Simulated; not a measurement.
Input file for In(Cl)2(OH)(SH2) (Cl2H3InOS), SMILES S.[OH][In]([Cl])[Cl] (of its parts, which are bonded in the computed structure), neutral, multiplicity 1, PBE/def2-SVPD. The structure is a stationary point at B3LYP-D3(BJ)/def2-SVP. The structure was generated by enumeration; whether it is a known compound was not checked. The def2 effective core potentials stand for the cores of In; spin–orbit coupling is left out. The values are those of a single conformer.

Input:
```yaml
crystal:
  periodic: [false, false, false]
  atoms:
    - {symbol: In, position_ang: [0.13610299, 0.29797413, 0.02253319]}
    - {symbol: Cl, position_ang: [1.58453386, 0.28175446, -1.83701618]}
    - {symbol: Cl, position_ang: [0.90351883, -0.59535897, 2.07534782]}
    - {symbol: O, position_ang: [-1.41841832, 1.59370548, 0.09127097]}
    - {symbol: H, position_ang: [-1.17536305, 2.52960585, 0.09965405]}
    - {symbol: S, position_ang: [-1.98871306, -1.41194227, -0.41675003]}
    - {symbol: H, position_ang: [-2.00698246, -1.73924257, 0.89813878]}
    - {symbol: H, position_ang: [-2.61684160, -0.21838621, -0.21572414]}
basis:
  gaussian:
    orbitals: def2-SVPD
hamiltonian:
  xc: {name: PBE}
```

Log of the run:

```
WARN dft: RAYON_NUM_THREADS=1 ignored (pool sized by the plan → 1); use --threads N
Functional definition: PBE
integrals: 0.13 GiB planned
1552 factors; their error is unknown
mean field: 0.67 GiB planned
mean field evaluation 1: about -43115.2207 eV, gradient 6.9e1 eV
mean field evaluation 2: about -42983.5596 eV, gradient 1.9e2 eV
mean field evaluation 4: about -43123.6130 eV, gradient 2.1e1 eV
mean field evaluation 8: about -43124.8089 eV, gradient 1.2e-1 eV
mean field evaluation 16: about -43124.7727 eV, gradient 4.2e-4 eV
mean field -43124.77273350 eV, -1584.8061669351 hartree, gradient 3.0e-5 eV, S^2 0.000000; 0 other end points of the search recorded, 0 dependent functions left out
reference -43124.77279361 eV, -1584.8061691444 hartree; 41, 41 occupied and 119, 119 virtual orbitals, 1552 factors
Total energy: -43124.77279361 eV, -1584.8061691444 hartree
```

The calculation finished and met its thresholds.

Cost: about 5 core-seconds (a rough figure).
